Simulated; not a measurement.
[closo-1-CB4 (H on C)]- (CH5B4⁻), relaxed as a singlet with RKS PBE-D4/def2-SVPD, starting from the GFN2-xTB geometry. Force threshold 0.02 eV/Å.

Start:

```xyz
10

B    -0.0725   -1.0331   -0.2717
B     0.9038    0.3773    0.4342
C    -0.4202   -0.2140    1.0079
B     0.4750    0.2413   -1.1393
B    -0.8077    0.6686   -0.2176
H    -0.2289   -2.2197   -0.3920
H     1.8321    0.7576    1.0976
H    -0.8324   -0.4239    1.9958
H     0.9313    0.4729   -2.2360
H    -1.7806    1.3730   -0.2790
```

| step | energy (eV) | largest force component (eV/Å) | SCF passes |
| --- | --- | --- | --- |
| 1 | -3816.0148 | 1.447 | 16 |
| 2 | -3816.1271 | 0.511 | 19 |
| 3 | -3816.1463 | 0.064 | 19 |
| 4 | -3816.1463 | 0.067 | 20 |
| 5 | -3816.1472 | 0.012 | 21 |

Force components are those of the run's own axes.

End:

| atom | x (Å) | y (Å) | z (Å) |
| --- | --- | --- | --- |
| B1 | -0.085 | -1.024 | -0.235 |
| B2 | 0.876 | 0.364 | 0.460 |
| C3 | -0.442 | -0.225 | 1.061 |
| B4 | 0.488 | 0.248 | -1.170 |
| B5 | -0.809 | 0.651 | -0.182 |
| H6 | -0.210 | -2.218 | -0.442 |
| H7 | 1.859 | 0.770 | 1.053 |
| H8 | -0.855 | -0.435 | 2.052 |
| H9 | 0.946 | 0.480 | -2.269 |
| H10 | -1.768 | 1.388 | -0.328 |

By distances, no bond broke or formed. The bond that changes most is B1–B4, from 1.64 to 1.68 Å (atoms count from 1).

No frequencies were taken in this run, so the end may be a saddle point.

Run time 4.5 s (4 threads of Arm Neoverse V1 on a shared host).
